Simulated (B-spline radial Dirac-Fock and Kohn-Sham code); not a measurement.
## Radiative decay of the 3p3/2 hole in Fr³⁺

System: Fr³⁺ in the configuration 1s2 2s2 2p6 3s2 3p6 3d10 4s2 4p6 4d10 4f14 5s2 5p6 5d10 6s2 6p4.

Method: a relativistic independent-particle model: LDA orbitals of the hole state, radiative multipoles to third order, Auger rates from the Coulomb interaction with a continuum orbital, Dirac-Fock energies. Computed with a radial finite-basis atomic code.

```
 line  multipole  energy (eV)  rate (s⁻¹)  share (%)
M3-M4         E1        531.7    2.19e+11      0.147
M3-M5         E1        666.8    4.11e+12       2.77
M3-N1         E1       2507.0    2.24e+13       15.1
M3-N2         E2       2654.4    7.00e+10     0.0472
M3-N3         E2       2822.4    5.88e+10     0.0396
M3-N4         E1       3060.4    1.11e+13       7.48
   Mγ         E1       3091.6    8.46e+13       57.0
M3-N6         E2       3405.0    1.76e+11      0.118
M3-N7         E2       3412.4    1.04e+12      0.702
M3-O1         E1       3427.1    5.38e+12       3.62
M3-O4         E1       3603.2    2.08e+12       1.40
M3-O5         E1       3608.2    1.61e+13       10.8
M3-P1         E1       3639.4    1.06e+12      0.716
```

The listed lines hold 100.0 % of the radiative rate. The radiative width is 0.0977 eV in the length form and 0.0970 eV in the velocity form; the two differ because the transition energies are not eigenvalue differences of the potential that gave the orbitals.
